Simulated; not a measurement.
Program: an electronic-structure code. Geometries: PBE0-D4/def2-TZVP. ΔE: electronic, gas phase. CBS: MP2 limit from def2 TZ/QZ plus the TZ coupled-cluster correction, frozen cores. DFT in def2-TZVPP. Elements past krypton have def2 core potentials. For Sn outer-core shells are correlated without core-valence functions, which leaves a few kJ/mol of doubt a bond. One conformer a species, not always the lowest.

`CC[O][SnH2][CH3]` + `[CH2]1[NH][AlH]1` → `C[N]1[CH2][AlH]1` + `CC[O][SnH3]`  (substitution at a C–Sn bond)

```tsv
level	ΔE (kcal/mol)
PBE-D4	10.4
PBE0-D4	10.9
ωB97M-V	11.9
PBE0	11.0
MP2/def2-TZVPP	13.0
SCS-MP2/def2-TZVPP	12.1
CCSD(T)/def2-TZVPP	12.1
CCSD/CBS(def2)	13.7
```

**Question.** What does CCSD(T)/CBS give? (Estimate.)

**Answer.** Computed: +13.7 kcal/mol. The listed levels differ from it by -3.3, -2.8, -1.8, -2.7, -0.7, -1.6, -1.6, 0.0 kcal/mol.

Largest T1 diagnostic among the species: 0.015.

In def2-TZVPP, CCSD(T) changes the Hartree–Fock value by +1.6 kcal/mol (the triples alone add +0.0 kcal/mol) and MP2 changes it by +2.5 kcal/mol.

CCSD(T)/CBS has its own doubt, a few kJ/mol and more with outer-core shells, so smaller differences from it don't rank the levels.

Wall times of runs on species here: PBE0-D4/def2-TZVP vibrational analysis (3 runs), 42 s to 2.9 min each. They ran on 2 to 4 threads of Arm Neoverse V1 or Arm Neoverse V2. Shared hosts; development build.
